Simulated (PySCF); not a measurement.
Input for PySCF:
```python
from pyscf import gto, scf, dft

mol = gto.M(
    atom='''
C     1.280893    0.211694    0.683356
S     0.014998    0.283227   -0.566551
C    -1.303907   -0.646300    0.186007
H     1.542266   -0.823657    0.904808
H     2.157716    0.740657    0.316898
H     0.932316    0.678877    1.605392
H    -0.984868   -1.671282    0.379763
H    -2.153038   -0.652327   -0.493589
H    -1.596275   -0.196255    1.135370
''',
    basis='6-31g',
    charge=1,
    spin=1,
    verbose=4,
)

mf = dft.UKS(mol)
mf.xc = 'pbe'
mf.kernel()
```

### Question
What HOMO energy does PBE/6-31G run with PySCF give?

### Answer
-13.47 eV

### Question
What nuclear repulsion energy does PBE/6-31G give?

### Answer
111.9196 Eh

### Question
Give the total energy at the level PBE/6-31G.

### Answer
-477.3379 Eh

### Question
What number of basis functions does PBE/6-31G give?

### Answer
43

These values belong to the state on which the SCF converged, which isn't shown to be the lowest.
